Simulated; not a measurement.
Start from `C=C(C)[SiH2]F` and change one atom or group to get `C=C(CCl)[SiH2]F`.

PBE0-D4/def2-TZVP geometries, multiplicity 1. Each molecule was computed in one conformer, which needn't be the lowest.

```
                             property  `C=C(C)[SiH2]F`
 HOMO–LUMO gap (PBE0/def2-TZVPP) / eV             7.39
  LUMO energy (B3LYP/def2-TZVPP) / eV            -0.59
LUMO energy (ωB97M-V/def2-TZVPP) / eV             1.73
    HOMO energy (PBE/def2-TZVPP) / eV            -6.65
   LUMO energy (PBE0/def2-TZVPP) / eV            -0.37
  HOMO–LUMO gap (PBE/def2-TZVPP) / eV             5.27
```

Q: What does the change do to each property? (An estimate is asked.)

A: Computed: 
| property | `C=C(CCl)[SiH2]F` | shift |
| --- | --- | --- |
| HOMO–LUMO gap (PBE0/def2-TZVPP) / eV | 7.22 | -0.17 |
| LUMO energy (B3LYP/def2-TZVPP) / eV | -1.14 | -0.55 |
| LUMO energy (ωB97M-V/def2-TZVPP) / eV | 1.17 | -0.56 |
| HOMO energy (PBE/def2-TZVPP) / eV | -6.98 | -0.33 |
| LUMO energy (PBE0/def2-TZVPP) / eV | -0.93 | -0.56 |
| HOMO–LUMO gap (PBE/def2-TZVPP) / eV | 5.06 | -0.21 |

With PBE0 the HOMO falls by 0.39 eV and the LUMO falls by 0.56 eV, so the gap narrows by about 0.17 eV. PBE moves the HOMO by -0.33 eV and ωB97M-V by -0.37 eV.

B3LYP here is the variant with VWN-RPA as its local correlation; programs differ in this.

Positive LUMOs are unbound, so they and the gaps depend on the basis.

Wall-clock times of runs on species here (12 atoms): PBE0-D4/def2-TZVPP single point (2 runs), 2.2 to 2.4 s each on 2 to 4 threads, plus one NVIDIA H100 GPU for one of the runs; PBE0-D4/def2-TZVP relaxation (2 runs), 15 to 22 s each on 2 to 4 threads, plus one NVIDIA H100 GPU for one of the runs. They ran on AMD EPYC 7R13 or Arm Neoverse V2. The hosts and some GPUs were shared, and the program was a development build.
